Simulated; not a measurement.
The numbers below are computed, except where a source is named.
Ir II, configuration [Xe] 4f14 5d7 6s1 (the NIST ground configuration). Code: a radial shooting solver on a logarithmic mesh with Libxc functionals. Model: Dirac Kohn-Sham, HCTH/407, spin-unpolarised, spherical densities, finite nucleus; open shells fill j = l - 1/2 first; Fermi nuclear charge, rms radius 5.4032 fm.

X-ray form factor f0, the Fourier transform of the density (f0(0) = 76):

sin(theta)/lambda (1/angstrom),f0 (electrons)
0.05,75.071
0.1,72.572
0.15,69.130
0.2,65.326
0.25,61.514
0.3,57.869
0.4,51.308
0.5,45.736
0.6,40.999
0.8,33.327
1,27.373
1.25,21.927
1.5,18.357
2,14.423

Timing: the run behind this needed 0.16 s of wall time on one thread (processor not recorded).
